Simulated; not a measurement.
Computed with an electronic-structure code on PBE0-D4/def2-TZVP structures; ΔE is electronic, products minus reactants. CCSD(T)/CBS is the MP2 limit (def2-TZVPP, def2-QZVPP) plus CCSD(T) − MP2 in def2-TZVPP, frozen cores. Functionals use def2-TZVPP. B3LYP here is the variant with VWN-RPA as its local correlation; programs differ in this.

Consider the formal exchange of groups at the Si–Si bond: `[SiH3]B1C[SiH]1[SiH3]` + `BC(F)[SiH3]` → `BC(F)([SiH3])[SiH3]` + `[SiH3]B1C[SiH2]1`.

CCSD(T)/CBS gives +4.5 kJ/mol.

Another level gave +5.2 kJ/mol. Which?
A. B3LYP/def2-TZVPP
B. PBE0/def2-TZVPP
C. CCSD(T)/def2-TZVPP
D. MP2/def2-TZVPP

C. CCSD(T)/def2-TZVPP 5.2, B3LYP 10.9, PBE0 17.3, MP2/def2-TZVPP 0.7 kJ/mol.

Largest T1 diagnostic among the species: 0.015.

The D4 term adds −4.8 kJ/mol with B3LYP and −2.4 kJ/mol with PBE0; it sums over pairs of atoms, weighted by their polarisabilities, and B3LYP, whose exchange is more repulsive, gets the larger term.

CCSD(T)/CBS has its own doubt, a few kJ/mol and more with outer-core shells, so smaller differences from it don't rank the levels.

Wall-clock times of runs on species here (10 to 14 atoms): PBE0-D4/def2-TZVPP single point (4 runs), 3.3 to 4.1 s each; CCSD(T)/def2-TZVPP single point (4 runs), 94 s to 13 min each. They ran on 2 to 4 threads of Arm Neoverse V1 or Arm Neoverse V2. The hosts were shared, and the program was a development build.
